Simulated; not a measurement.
The numbers below are computed, except where a source is named.
Species: neutral astatine. Configuration: [Xe] 4f13 5d10 6s2 6p6 (not the ground configuration).

Level of theory: scalar-relativistic Kohn-Sham, PBE, spin-polarised, spherical densities, point nucleus; open shells are filled with parallel spins first (spin-orbit coupling, left out, can overturn this in heavy ions) (a radial shooting solver on a logarithmic mesh with Libxc functionals).

Energy parts (eV):
| part | energy |
|---|---|
| total | -622070.34 |
| kinetic | 711251.64 |
| electron-nucleus | -1557839.14 |
| Hartree | 235668.74 |
| exchange-correlation | -11151.58 |

Orbitals (lengths in bohr, moments of r in powers of bohr; r(90%) holds 90 % of the orbital's charge):
orbital  occ.  eigenvalue (eV)  r(90%)   <1/r>      <r^2>
1s up       1        -95967.69  0.0281   107.4  0.0003248
1s down     1        -95967.69  0.0281   107.4  0.0003248
2s up       1        -17418.14   0.100   25.25   0.004906
2s down     1        -17418.10   0.100   25.25   0.004906
2p up       3        -14811.89  0.0961   21.86   0.004237
2p down     3        -14811.86  0.0961   21.86   0.004237
3s up       1        -4271.204   0.243   9.346    0.03148
3s down     1        -4270.255   0.243   9.347    0.03148
3p up       3        -3532.105   0.252   8.372    0.03294
3p down     3        -3531.122   0.252   8.373    0.03293
3d up       5        -2814.103   0.237   7.832    0.02732
3d down     5        -2813.348   0.237   7.833    0.02731
4s up       1        -1023.269   0.518   4.055     0.1480
4s down     1        -1021.773   0.518   4.054     0.1481
4p up       3        -780.3933   0.559   3.627     0.1700
4p down     3        -778.9760   0.560   3.626     0.1701
4d up       5        -510.8269   0.599   3.275     0.1880
4d down     5        -509.4471   0.599   3.273     0.1881
4f up       7        -216.7291   0.645   2.915     0.2003
4f down     6        -215.2668   0.646   2.913     0.2008
5s up       1        -197.7052    1.10   1.769     0.6777
5s down     1        -197.2640    1.10   1.767     0.6789
5p up       3        -126.2032    1.26   1.529     0.8689
5p down     3        -125.8993    1.26   1.527     0.8707
5d up       5         -46.3893    1.60   1.214      1.342
5d down     5         -46.2152    1.60   1.213      1.346
6s up       1         -21.5206    2.72  0.6881      3.991
6s down     1         -21.4623    2.72  0.6873      4.000
6p up       3          -7.7049    3.72  0.5128      7.124
6p down     3          -7.6776    3.72  0.5120      7.146

The highest occupied level is 6p down at -7.678 eV. Spin moment in Bohr magnetons: 1.

Run time: the run behind this took 0.29 s on one thread (processor not recorded).
